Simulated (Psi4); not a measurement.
boroxine (H3B3O3), singlet, at a GFN2-xTB geometry.

The Psi4 input:
```
memory 2 GB

molecule mol {
0 1
B    -0.626424    1.183003    0.246010
O    -1.339483    0.024860    0.229707
B    -0.714807   -1.158110   -0.016003
O     0.625608   -1.181461   -0.245689
B     1.341232   -0.024893   -0.230007
O     0.713876    1.156601    0.015983
H    -1.164867    2.199854    0.457468
H    -1.329220   -2.153564   -0.029759
H     2.494088   -0.046290   -0.427709
}

set {
  basis def2-tzvp
  reference rks
}

energy('pbe')
print_variables()
```

### Question
Give the number of basis functions at the level PBE/def2-TZVP in Psi4.

### Answer
204

### Question
Give the total energy at the level PBE/def2-TZVP.

### Answer
-302.0548 Eh
